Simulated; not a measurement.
Consider the redistribution: `[F][InH2]` + `OC(=S)[TeH]` → `O[C](=S)[InH][F]` + H₂Te.

Calculated with an electronic-structure code (gas phase, PBE0-D4/def2-TZVP geometries, no zero-point term in ΔE). CCSD(T)/CBS adds triple-zeta CCSD(T) − MP2 to the extrapolated MP2 energy (def2 sets, frozen cores). DFT in def2-TZVPP. Elements past krypton have def2 core potentials. For In, Te outer-core shells are correlated without core-valence functions, which leaves a few kJ/mol of doubt a bond. Each species was taken in one conformer, which may not be the lowest.

| level | ΔE (kJ/mol) |
| --- | --- |
| revPBE-D4 | -32.3 |
| BLYP-D4 | -37.6 |
| PBE-QIDH | -37.4 |
| MP2/CBS(def2) | -31.6 |

(1) What does CCSD(T)/CBS give? (An estimate is asked.)

Largest T1 diagnostic among the species: 0.019.

Answers

(1) Computed: -37.9 kJ/mol. The listed levels differ from it by 5.6, 0.3, 0.5, 6.3 kJ/mol.

Leaving LDA and LC-ωPBE aside and taking each functional with its dispersion term where it has one, the values, not all of them listed here, spread over 10.3 kJ/mol, from CAM-B3LYP-D4 to B97M-V. LDA lies −9.1 kJ/mol from PBE without D4. The D4 term adds +3.0 kJ/mol with B3LYP and +1.4 kJ/mol with PBE0; it sums over pairs of atoms, weighted by their polarisabilities, and B3LYP, whose exchange is more repulsive, gets the larger term.

B3LYP here is the variant with VWN-RPA as its local correlation; programs differ in this.

CCSD(T)/CBS has its own doubt, a few kJ/mol and more with outer-core shells, so smaller differences from it don't rank the levels.

Wall-clock times of runs on species here (3 to 7 atoms): revPBE-D4/def2-TZVPP single point (4 runs), 0.3 to 2.4 s each; PBE0-D4/def2-TZVPP single point (4 runs), 0.25 to 3.6 s each; B97M-V/def2-TZVPP single point (4 runs), 0.9 to 9.5 s each; PBE0-D4/def2-TZVP vibrational analysis (4 runs), 1.5 s to 1.9 min each. They ran on 2 to 4 threads of Arm Neoverse V1 or Intel Xeon Platinum 8259CL (where recorded). Some hosts were shared, and the program was a development build.
